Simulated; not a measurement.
Values are calculated unless marked as measured or tabulated.
Valence configurations of the protactinium ion Pa+ (all share [Rn]). Level of theory: scalar-relativistic Kohn-Sham, LDA (Slater exchange, Perdew-Wang correlation), spin-polarised, spherical densities, point nucleus; open shells are filled with parallel spins first (spin-orbit coupling, left out, can overturn this in heavy ions) (a radial shooting solver on a logarithmic mesh with Libxc functionals). Energies are relative to 5f2 7s2; eigenvalues in eV for spin up.

| valence | E (eV) | moment (Bohr magnetons) | e(5f) | e(6d) | e(7p) | e(7s) |
|---|---|---|---|---|---|---|
| 5f2 7s2 | 0.000 | 2 | -10.115 | - | - | -10.055 |
| 5f2 6d1 7s1 | 0.505 | 4 | -8.936 | -8.487 | - | -9.819 |
| 6d2 7s2 | 6.163 | 2 | - | -11.289 | - | -11.302 |
| 5f2 6d0.5 7s1.5 | 0.342 | 3 | -9.530 | -8.762 | - | -9.956 |
| 6d2 7s1 7p1 | 9.896 | 4 | - | -12.431 | -7.369 | -12.337 |
| 5f2 7s1 7p1 | 3.565 | 4 | -11.381 | - | -6.809 | -11.149 |
| 5f1 7s2 7p1 | 6.380 | 2 | -15.816 | - | -7.284 | -12.067 |
| 5f1 6d1 7s2 | 2.081 | 2 | -13.146 | -10.153 | - | -10.715 |
| 5f2 6d2 | 1.911 | 4 | -7.799 | -7.726 | - | - |
| 5f3 7s1 | 0.795 | 4 | -6.469 | - | - | -9.202 |

NIST lists [Rn] 5f2 7s2 as the ground configuration; this level of theory agrees among the configurations tried. The energies are those of spherical high-spin densities, not of single terms.

Timing: 10 timed runs behind this took 0.34 to 0.39 s of wall time each (median 0.36 s), on one thread (processor not recorded).
